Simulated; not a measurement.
The numbers below are computed, except where a source is named.
Charge is removed step by step from the 6p down level of neutral hassium, starting from [Hg] 5f14 6p(up 3, down 3) 6d6 7s2. Code: a radial shooting solver on a logarithmic mesh with Libxc functionals. Model: scalar-relativistic Kohn-Sham, PBE, spin-polarised, spherical densities, point nucleus; open shells are filled with parallel spins first (spin-orbit coupling, left out, can overturn this in heavy ions).

removed (e),E - E(0) (eV),eigenvalue (eV),E minus straight line (eV)
0,0.000,-46.001,0.000
0.1,4.641,-47.015,-0.485
0.2,9.385,-48.051,-0.868
0.3,14.234,-49.109,-1.146
0.4,19.189,-50.187,-1.317
0.5,24.253,-51.284,-1.379
0.6,29.428,-52.399,-1.331
0.7,34.714,-53.532,-1.171
0.8,40.115,-54.680,-0.897
0.9,45.632,-55.844,-0.507
1,51.265,-57.022,0.000

Removing the whole electron costs 51.265 eV by Delta-SCF, against 46.001 eV from minus the eigenvalue at the starting occupation. Slater's transition state (half an electron removed) gives 51.284 eV. Integrating minus the eigenvalue over the occupation (Janak's theorem) gives 51.360 eV. In this scalar-relativistic scheme the density is built from large components alone, so the theorem holds only approximately. The mean slope of the eigenvalue, de/dn, is 11.0 eV per electron.

Time and hardware: 11 timed runs behind this took 0.43 to 0.46 s of wall time each (median 0.45 s), on one thread (processor not recorded).
